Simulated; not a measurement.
The numbers below are computed, except where a source is named.
Fractional charge and spin in the 6p shell of nobelium: the spin-up occupation runs from 2 to 3 and the spin-down occupation from 2 to 3; the fullest corner is No+, [Hg] 5f14 7s(up 0.5, down 0.5) 6p(up 3, down 3). Level of theory: scalar-relativistic Kohn-Sham, r2SCAN, spin-polarised, spherical densities, finite nucleus; meta-GGA in the generalised Kohn-Sham scheme; Fermi nuclear charge, rms radius of each element as measured or else 0.836 A^(1/3) + 0.57 fm (a radial shooting solver on a logarithmic mesh with Libxc functionals). Energy (eV) above the fullest corner. The planes named below are the two flat planes that join the four corners, with an edge along up + down = one added electron.

\begin{tabular}{lrrrrr}
down \ up & 2 & 2.25 & 2.5 & 2.75 & 3 \\ \hline
2 & 91.305 & 77.110 & 63.686 & 51.027 & 39.124 \\
2.25 & 77.110 & 63.768 & 51.186 & 39.357 & 28.271 \\
2.5 & 63.686 & 51.186 & 39.434 & 28.422 & 18.140 \\
2.75 & 51.027 & 39.357 & 28.422 & 18.213 & 8.720 \\
3 & 39.124 & 28.271 & 18.140 & 8.720 & 0.000 \\
\end{tabular}

Corners above the fullest one (they belong to No2+ and the next ion): (up 3, down 2) 39.124 eV, (up 2, down 3) 39.124 eV, (up 2, down 2) 91.305 eV. With half an added electron in each spin the energy lies 0.310 eV from the planes, and with half an added electron in spin up alone -1.528 eV. The planes are only a guide here: the flat-plane condition holds for ground states with one frontier orbital, while this shell lies below other occupied shells, so the corners above the fullest one are inner-hole states and not the ground states of those ions.

Timing: 15 timed runs behind this took 0.42 to 0.47 s of wall time each (median 0.44 s), on one thread (processor not recorded).
